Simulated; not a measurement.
Values are calculated unless marked as measured or tabulated.
All-electron atom: Te V in [Kr] 4d10 5s2 (the NIST ground configuration). Level of theory: Dirac Kohn-Sham, PBE, spin-unpolarised, spherical densities, point nucleus (a radial shooting solver on a logarithmic mesh with Libxc functionals).

Normalised radial functions P(r) = r R(r) (large component), r in bohr:

```
   r/bohr * 5s1/2 (the largest magnitude, 0.868, reaches the edge; | marks zero)
 0.001118                             |*
  0.00128                             |*
 0.001479                             |*
 0.001694                             |*
 0.001956                             |*
 0.002259                             | *
 0.002589                             | *
  0.00299                             | *
 0.003425                             | *
 0.003956                             | *
 0.004532                             |  *
 0.005234                             |  *
 0.006044                             |  *
 0.006925                             |  *
 0.007997                             |  *
 0.009163                             |   *
  0.01058                             |   *
  0.01222                             |   *
    0.014                             |   *
  0.01617                             |   *
  0.01853                             |  *
  0.02139                             |  *
  0.02471                             | *
  0.02831                             | *
  0.03269                             *
  0.03745                            *|
  0.04326                           * |
  0.04956                          *  |
  0.05723                        *    |
   0.0661                       *     |
  0.07573                       *     |
  0.08746                       *     |
   0.1002                        *    |
   0.1157                          *  |
   0.1336                            *|
   0.1531                             | *
   0.1768                             |     *
   0.2026                             |       *
    0.234                             |        *
    0.268                             |        *
   0.3096                             |     *
   0.3575                             |*
   0.4096                         *   |
    0.473                   *         |
   0.5419                *            |
   0.6259               *             |
   0.7228                  *          |
   0.8281                        *    |
   0.9564                             |  *
    1.096                             |           *
    1.265                             |                   *
    1.461                             |                        *
    1.674                             |                          *
    1.934                             |                         *
    2.215                             |                     *
    2.558                             |                *
    2.931                             |          *
    3.385                             |      *
    3.909                             |  *
    4.479                             |*
    5.173                             |*
    5.926                             *
    6.844                             *
```

5s1/2: eigenvalue -53.224 eV, 4 radial nodes at r = 0.0346, 0.137, 0.368, 0.908 bohr, <r> = 1.87 bohr, 90 % of the charge inside 2.67 bohr.

Run time: the run behind this needed 0.11 s of wall time on one thread (processor not recorded).
